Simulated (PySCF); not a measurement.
## Electron correlation in At (astatine, neutral)

[Xe] 4f14 5d10 6s2 6p5, 2P determinant. All numbers are calculated (PySCF 2.14, a scalar-relativistic core potential, in aug-cc-pV5Z-PP with ECP60MDF). Frozen: 5s2 5p6 5d10; 7 electrons correlated.

MP2 pair energies summed by pair of shells (mhartree):

```json
{"pair": "6p-6p", "energy": "-74.19", "share (%)": "60.5"}
{"pair": "6s-6p", "energy": "-41.20", "share (%)": "33.6"}
{"pair": "6s-6s", "energy": "-7.15", "share (%)": "5.8"}
```

Total MP2 correlation energy: -122.54 mhartree.

Same-spin part -24.98 and opposite-spin part -97.56 mhartree; SCS-MP2 scales them by 1/3 and 6/5 to -125.40 mhartree.

Run time: the PySCF run behind this needed 1 s on 2 threads of Arm Neoverse V2. The host was shared, so the time is rough. Work shared with other runs, such as the integrals, isn't counted.
